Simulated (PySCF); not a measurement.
# A survey of ²⁹Si NMR shifts

PySCF calculation with shielding tensors at PBE0/pcSseg-1 (GIAO) and coordinates at the GFN2-xTB level; no solvent model, equivalent nuclei averaged, non-relativistic, one conformer.

Shieldings were converted by a linear fit to measured shifts: ²⁹Si (scatter 8.9 ppm rms, 25.8 ppm with the 6 outliers that the fit left out vs TMS, solution or neat liquid). Occasional misses reach two or three times the rms, and more in compound classes unlike the fitted ones.

Task: Give the ²⁹Si shifts of `O=C1C[SiH](/C([SiH3])=C/[SiH3])C1`, `C#C[SiH2]C[SiH](F)F`, `O=CCO[Si@@H](O)[C@H]1CCN1`, `C=C[Si@@H]1CC(=C)[SiH2][SiH2]O1`.

Result: 
```
                                                            compound                                              environment  δ (ppm)
[O:1]=[C:2]1[CH2:3][SiH:4](/[C:5]([SiH3:6])=[CH:7]/[SiH3:8])[CH2:9]1      Si4: silicon bonded to 3 C, H, in a 4-membered ring    -49.9
[O:1]=[C:2]1[CH2:3][SiH:4](/[C:5]([SiH3:6])=[CH:7]/[SiH3:8])[CH2:9]1                            Si6: silicon bonded to C, 3 H    -75.4
[O:1]=[C:2]1[CH2:3][SiH:4](/[C:5]([SiH3:6])=[CH:7]/[SiH3:8])[CH2:9]1                            Si8: silicon bonded to C, 3 H    -78.0
                      [CH:1]#[C:2][SiH2:3][CH2:4][SiH:5]([F:6])[F:7]                         Si5: silicon bonded to C, 2 F, H     -7.9
                      [CH:1]#[C:2][SiH2:3][CH2:4][SiH:5]([F:6])[F:7]                          Si3: silicon bonded to 2 C, 2 H    -65.3
                                           O=CCO[Si@@H](O)[C@H]1CCN1                              silicon bonded to C, 2 O, H    -40.7
[CH2:1]=[CH:2][Si@@H:3]1[CH2:4][C:5](=[CH2:6])[SiH2:7][SiH2:8][O:9]1   Si3: silicon bonded to 2 C, O, H, in a 6-membered ring    -19.6
[CH2:1]=[CH:2][Si@@H:3]1[CH2:4][C:5](=[CH2:6])[SiH2:7][SiH2:8][O:9]1  Si8: silicon bonded to O, Si, 2 H, in a 6-membered ring    -27.0
[CH2:1]=[CH:2][Si@@H:3]1[CH2:4][C:5](=[CH2:6])[SiH2:7][SiH2:8][O:9]1  Si7: silicon bonded to C, Si, 2 H, in a 6-membered ring    -69.4
```

Task: Order these by ²⁹Si shift, lowest first.
A. CN(C)CC[SiH2]C(Cl)Cl
B. F[C@H](Cl)[SiH2]CC1CCC1
C. CO[SiH2]NC1CCC1

Result: A (-59.8 ppm, silicon bonded to 2 C, 2 H), B (-43.4 ppm, silicon bonded to 2 C, 2 H), C (-31.0 ppm, silicon bonded to N, O, 2 H).

Timing: 7 timed runs behind this (PBE0/pcSseg-1 NMR shielding; inputs of 13 to 22 atoms) took 60 s to 1.7 min of wall time each (median 86 s), on one thread of various Arm Neoverse and Intel Xeon processors. The hosts were shared with other jobs, which can slow a run.
